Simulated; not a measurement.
All-electron atom: the thulium ion Tm42+ in [Ar] 3d9 (the NIST ground configuration).

Method: scalar-relativistic Kohn-Sham, AM05, spin-polarised, spherical densities, finite nucleus; open shells are filled with parallel spins first (spin-orbit coupling, left out, can overturn this in heavy ions); Fermi nuclear charge, rms radius 5.2256 fm; computed with a radial shooting solver on a logarithmic mesh with Libxc functionals.

Energy parts (eV):
| part | energy |
|---|---|
| total | -336056.61 |
| kinetic | 367535.20 |
| electron-nucleus | -762603.71 |
| Hartree | 64509.60 |
| exchange-correlation | -5497.69 |

Orbitals (lengths in bohr, moments of r in powers of bohr; <r^-3> diverges for s and p1/2):
| orbital | occ. | eigenvalue (eV) | <r^2> | <r^4> | <r^-3> |
|---|---|---|---|---|---|
| 1s up | 1 | -61305.45 | 0.0005490 | 8.090e-07 | - |
| 1s down | 1 | -61305.34 | 0.0005490 | 8.090e-07 | - |
| 2s up | 1 | -12028.45 | 0.008478 | 0.0001234 | - |
| 2s down | 1 | -12024.56 | 0.008475 | 0.0001234 | - |
| 2p up | 3 | -10869.51 | 0.006900 | 0.00009385 | 15200 |
| 2p down | 3 | -10866.39 | 0.006896 | 0.00009376 | 15210 |
| 3s up | 1 | -4146.983 | 0.05304 | 0.004172 | - |
| 3s down | 1 | -4142.849 | 0.05308 | 0.004179 | - |
| 3p up | 3 | -3794.692 | 0.05269 | 0.004272 | 3510 |
| 3p down | 3 | -3790.510 | 0.05274 | 0.004280 | 3504 |
| 3d up | 5 | -3381.070 | 0.04279 | 0.003126 | 469.5 |
| 3d down | 4 | -3375.922 | 0.04285 | 0.003136 | 469.0 |
| 4s up | 0 | -2045.088 | 0.2028 | 0.05673 | - |
| 4s down | 0 | -2043.719 | 0.2031 | 0.05686 | - |
| 4p up | 0 | -1909.002 | 0.2116 | 0.06259 | 1217 |
| 4p down | 0 | -1907.659 | 0.2119 | 0.06274 | 1215 |
| 4d up | 0 | -1747.719 | 0.2065 | 0.06166 | 161.1 |
| 4d down | 0 | -1746.207 | 0.2068 | 0.06186 | 160.9 |
| 4f up | 0 | -1600.598 | 0.1706 | 0.04398 | 40.03 |
| 4f down | 0 | -1598.814 | 0.1711 | 0.04421 | 39.87 |

The highest occupied level is 3d down at -3375.9 eV. Spin moment in Bohr magnetons: 1. The spin density at the nucleus is -11.46 e/bohr^3 (1s -2.57, 2s -25.22, 3s 16.32). For comparison, the ionisation energy in NIST's Atomic Spectra Database is 3409 eV (theoretical). In exact Kohn-Sham theory the highest level is minus the ionisation energy, but local and semilocal functionals leave it too shallow, through self-interaction and a potential that decays too fast; potentials with the right tail come closer. The density falls to 0.001 e/bohr^3 at r = 0.70 bohr. The electron density at the nucleus is 9.949e+05 e/bohr^3 (large components only).

Cost: the run behind this took 0.17 s (wall time) on one thread (processor not recorded).
